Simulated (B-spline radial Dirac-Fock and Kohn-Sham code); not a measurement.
# Magnetic form factor of the 5d shell of Cf²⁸⁺

System: Cf²⁸⁺ in the configuration [Xe] 4f14 5d2.

The run's input, task.json:

```json
{"items": [{
  "Z": 98,
  "q": 28,
  "cfg": [[1, 0, 2], [2, 0, 2], [2, 1, 6], [3, 0, 2], [3, 1, 6], [3, 2, 10], [4, 0, 2], [4, 1, 6], [4, 2, 10], [4, 3, 14], [5, 0, 2], [5, 1, 6], [5, 2, 2]],
  "A": 251,
  "rrms": 5.8435,
  "do": ["scatter"],
  "s": [0.0, 0.05, 0.1, 0.15, 0.2, 0.25, 0.3, 0.35, 0.4, 0.45, 0.5, 0.6, 0.7, 0.8, 0.9, 1.0, 1.1, 1.2, 1.4, 1.6, 1.8, 2.0, 2.5, 3.0, 3.5, 4.0, 5.0, 6.0],
  "pz": [0, 0.1, 0.2, 0.3, 0.4, 0.5, 0.6, 0.8, 1.0, 1.2, 1.4, 1.6, 1.8, 2.0, 2.5, 3.0, 4.0, 5.0, 7.0, 10.0, 15.0, 20.0, 30.0, 40.0, 60.0, 100.0],
  "hv_scatter": [2000, 5000, 20000, 30000, 100000, 200000, 500000, 1000000]
}]}
```

Launch: `python xray_run.py task.json out`

Model: Dirac-Fock orbitals of the configuration average with a finite nucleus. Program: a radial atomic solver. ⟨j_K⟩ is the integral of the 5d radial density with the spherical Bessel function j_K(4πsr), s = sin θ/λ.

```
s (Å⁻¹)     ⟨j0⟩     ⟨j2⟩    ⟨j4⟩
      0   1.0000   0.0000  0.0000
   0.05   0.9907   0.0037  0.0000
    0.1   0.9634   0.0146  0.0001
   0.15   0.9191   0.0319  0.0004
    0.2   0.8600   0.0545  0.0011
   0.25   0.7886   0.0810  0.0026
    0.3   0.7080   0.1098  0.0050
   0.35   0.6213   0.1390  0.0088
    0.4   0.5321   0.1671  0.0141
   0.45   0.4433   0.1923  0.0210
    0.5   0.3579   0.2135  0.0294
    0.6   0.2065   0.2401  0.0504
    0.7   0.0910   0.2430  0.0747
    0.8   0.0157   0.2240  0.0987
    0.9  -0.0225   0.1887  0.1187
      1  -0.0315   0.1448  0.1317
    1.1  -0.0214   0.0997  0.1360
    1.2  -0.0016   0.0593  0.1317
    1.4   0.0386   0.0054  0.1027
    1.6   0.0571  -0.0111  0.0622
```

Radial moments of the shell: ⟨r²⟩ = 0.5050, ⟨r⁴⟩ = 0.3534, ⟨r⁶⟩ = 0.3136 in powers of bohr.

Values without a named source are computed, but for edge energies of neutral atoms, which are taken from tables.
